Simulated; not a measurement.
Program: an electronic-structure code. Geometries: PBE0-D4/def2-TZVP. ΔE: electronic, gas phase. CCSD(T)/CBS adds triple-zeta CCSD(T) − MP2 to the extrapolated MP2 energy (def2 sets, frozen cores). Functionals use def2-TZVPP. B3LYP here is the variant with VWN-RPA as its local correlation; programs differ in this. def2 core potentials past Kr. For Mo, Sn outer-core shells are correlated without core-valence functions, which leaves a few kJ/mol of doubt a bond. Each species was taken in one conformer, which may not be the lowest.

Consider the substitution at a C–C bond: `CC#[C][SnH3]` + `[O]=[Mo](=[O])([OH])[F]` → `C[O][Mo](=[O])(=[O])[F]` + `C#[C][SnH3]`.

`CC#[C][SnH3]`:

```xyz
10

C     1.775    0.583    1.423
C     0.680    0.222    0.546
C    -0.234   -0.079   -0.186
Sn   -1.799   -0.591   -1.443
H     2.482    1.242    0.913
H     2.318   -0.305    1.754
H     1.408    1.105    2.311
H    -3.267   -0.303   -0.629
H    -1.658   -2.241   -1.842
H    -1.704    0.367   -2.848
```

`[O]=[Mo](=[O])([OH])[F]`:

Cartesian coordinates in Å:
```
O 1.881 0.337 -0.287
Mo 0.214 0.326 -0.199
O -0.379 -0.037 -1.717
O -0.313 -0.979 1.017
F -0.400 1.982 0.330
H -1.003 -1.629 0.856
```

`C[O][Mo](=[O])(=[O])[F]`:

Z-matrix (Å, degrees):
```
C
O 1 1.410
H 1 1.093 2 111.0
H 1 1.092 2 108.6 3 -120.4
H 1 1.092 2 108.9 3 120.8
Mo 2 1.837 1 137.9 3 -5.2
O 6 1.674 2 109.4 1 -122.0
O 6 1.673 2 108.6 1 -4.4
F 6 1.849 2 110.2 1 116.6
```

`C#[C][SnH3]`:

```xyz
7

C    -0.921    1.914    0.028
C    -0.398    0.827    0.012
Sn    0.504   -1.048   -0.016
H    -1.383    2.875    0.043
H    -0.384   -2.075    1.009
H     0.480   -1.621   -1.617
H     2.102   -0.872    0.541
```

```
             level  ΔE (kJ/mol)  difference from CCSD(T)/CBS
            PBE-D4         70.9                          5.5
         r2SCAN-D4         70.6                          5.2
          B3LYP-D4         63.7                         -1.7
           ωB97X-V         66.5                          1.1
            B2PLYP         65.1                         -0.3
               PBE         72.0                          6.6
            r2SCAN         70.9                          5.5
              PBE0         74.4                          9.0
             B3LYP         65.5                          0.1
     HF/def2-TZVPP         62.5                         -2.9
    MP2/def2-TZVPP         69.2                          3.8
CCSD(T)/def2-TZVPP         63.8                         -1.6
     HF/def2-QZVPP         62.0                         -3.4
SCS-MP2/def2-QZVPP         65.4                          0.0
     MP2/CBS(def2)         70.8                          5.4
    CCSD/CBS(def2)         66.9                          1.5
       CCSD(T)/CBS         65.4                            0
```

Largest T1 diagnostic among the species: 0.025, so the coupled-cluster value is less sure than usual.

CCSD(T)/CBS has its own doubt, a few kJ/mol and more with outer-core shells, so smaller differences from it don't rank the levels.

Wall-clock times of runs on species here (6 to 10 atoms): PBE-D4/def2-TZVPP single point (4 runs), 1.5 to 3.1 s each on 2 to 4 threads; B3LYP-D4/def2-TZVPP single point (4 runs), 2.3 to 5.5 s each on 2 to 4 threads; wB97X-V/def2-TZVPP single point (4 runs), 4.1 to 11 s each on 2 to 4 threads; CCSD(T)/def2-QZVPP single point, 14 s on one NVIDIA H100 GPU, with 2 threads; PBE0-D4/def2-TZVP relaxation (4 runs), 8.5 to 48 s each on 2 to 4 threads; CCSD(T)/def2-TZVPP single point (4 runs), 7 s to 8.4 min each on 2 to 4 threads, plus one NVIDIA H100 GPU for one of the runs. They ran on Arm Neoverse N1 or Arm Neoverse V1 (where recorded). Some hosts and some GPUs were shared with other jobs. The program was a development build.
